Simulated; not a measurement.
Problem. Isoelectronic series with 92 electrons, each ion in its NIST ground configuration. All-electron calculation, scalar-relativistic Kohn-Sham, PBE, spin-polarised, spherical densities, point nucleus; open shells are filled with parallel spins first (spin-orbit coupling, left out, can overturn this in heavy ions). Program: a radial shooting solver on a logarithmic mesh with Libxc functionals. Total energies (hartree) and orbital eigenvalues (hartree) (* marks an orbital that is empty in some or all of the ions):

ion       configuration  E (hartree)   5f down*      5f up    6p down
U      [Rn] 5f3 6d1 7s2  -27979.1190   -0.08226   -0.14605   -0.81632
Np+    [Rn] 5f4 6d1 7s1  -28767.1957   -0.32406   -0.41461   -1.05491
Pu2+           [Rn] 5f6  -29570.5627   -0.48292   -0.59965   -1.25327
Cm4+           [Rn] 5f6  -31223.0354   -1.61162   -1.75179   -2.26878
Bk5+           [Rn] 5f6  -32072.5654   -2.28632   -2.43572   -2.85194
Cf6+           [Rn] 5f6  -32937.9606   -3.02333   -3.18110   -3.47844
Es7+           [Rn] 5f6  -33819.5007   -3.81826   -3.98379   -4.14586
Fm8+           [Rn] 5f6  -34717.4863   -4.66804   -4.84088   -4.85255
Md9+           [Rn] 5f6  -35632.2396   -5.57040   -5.75021   -5.59734
No10+          [Rn] 5f6  -36564.1058   -6.52357   -6.71007   -6.37934
Lr11+          [Rn] 5f6  -37513.4548   -7.52616   -7.71913   -7.19788
Rf12+          [Rn] 5f6  -38480.6828   -8.57701   -8.77628   -8.05242
Db13+          [Rn] 5f6  -39466.2156   -9.67519   -9.88059   -8.94253
Sg14+          [Rn] 5f6  -40470.5107  -10.81989  -11.03131   -9.86786
Bh15+          [Rn] 5f6  -41494.0608  -12.01044  -12.22775  -10.82814

Estimate the row of Am3+ ([Rn] 5f6).

Solution. E (hartree) -30389.1127; 5f down* -1.00615; 5f up -1.13576; 6p down -1.73305.

Time and hardware: 16 timed runs behind this took 0.33 to 0.41 s of wall time each (median 0.35 s), on one thread (processor not recorded).
